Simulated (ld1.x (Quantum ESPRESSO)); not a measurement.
Scattering properties, ultrasoft potential for Nb (Z = 41)

Nb, ultrasoft, made with ld1.x (Quantum ESPRESSO) 7.5 (Wu–Cohen, scalar-relativistic). Core [Ar] 3d10, reference 4s2 4p6 4d4.5 5s0.5 5p0. Waves: 4s (bound): rcut 1.65, rcutus 2.05 bohr; 5s (bound): rcut 1.65, rcutus 2.05 bohr; 4p (bound): rcut 1.75, rcutus 2.20 bohr; 5p (bound, empty): rcut 1.75, rcutus 2.20 bohr; 4d (bound): rcut 1.50, rcutus 1.70 bohr; 4d channel at 0.6 Ry: rcut 1.50, rcutus 1.70 bohr; 4f channel at 0.45 Ry: rcut 1.60, rcutus 2.10 bohr; 4f channel at 1.7 Ry: rcut 1.60, rcutus 2.10 bohr. Local part: all-electron potential smoothed inside 1.45 bohr (lloc = -2). Core correction: none. Augmentation charge: built from norm-conserving waves at rcut, not smoothed further.

The phase is arctan(r·u′/u) with u = r·R(r), unwrapped; energies in Ry, scanned from -6 to 5 Ry. A pole is an energy at which the radial function vanishes at the test radius. The pseudo phase is shifted by a multiple of π to meet the all-electron one at the reference energy, and phase errors are pseudo minus all-electron; the curves can meet again beyond the range given. Levels narrower than the energy grid can be missing from the lists of poles.

| channel | radius (bohr) | reference energy (Ry) | poles, all-electron | poles, pseudo | unbroken range about the reference energy with phases within 0.05 rad | phase error 1 Ry above the reference energy (rad) |
| --- | --- | --- | --- | --- | --- | --- |
| s | 2.41 | -0.27 | -4.10, 4.29 | -4.13, 2.40 | not even at the reference energy | +1.285 |
| p | 2.41 | -0.07 | -2.21 | -2.22, 1.98 | not even at the reference energy | +0.388 |
| d | 2.41 | -0.18 | 0.75 | 0.72 | not even at the reference energy | -0.006 |
| f | 2.41 | 0.45 | 3.79 | 3.79 | below 1.8 | -0.027 |

A Bessel basis up to 400 Ry misses an occupied level by 1.00 Ry, so cutoffs and ghosts were not judged. Its overlap operator is not positive definite in a basis up to 400 Ry (lowest eigenvalue p -0.02), so the file is unfit for use: the generalised eigenproblem breaks down once the basis is large enough, and its test numbers describe a broken file. The potential misses its own reference levels by up to 0.9 eV.

Phases in the d channel:

```
E (Ry)  all-electron  pseudo
 -6.00         1.399   1.398
 -5.48         1.390   1.390
 -4.96         1.380   1.380
 -4.44         1.369   1.368
 -3.92         1.354   1.353
 -3.40         1.336   1.335
 -2.88         1.312   1.311
 -2.36         1.278   1.276
 -1.84         1.225   1.222
 -1.32         1.127   1.120
 -0.80         0.862   0.840
 -0.28        -0.376  -0.462
  0.24        -1.349  -1.367
  0.76        -1.573  -1.580
  1.28        -1.682  -1.687
  1.80        -1.768  -1.772
  2.32        -1.865  -1.871
  2.84        -2.013  -2.022
  3.36        -2.321  -2.341
  3.88        -3.107  -3.144
  4.40        -3.972  -3.986
  4.92        -4.320  -4.322
```

Run time: the run behind this took 8.2 s (wall time) on one thread (processor not recorded).
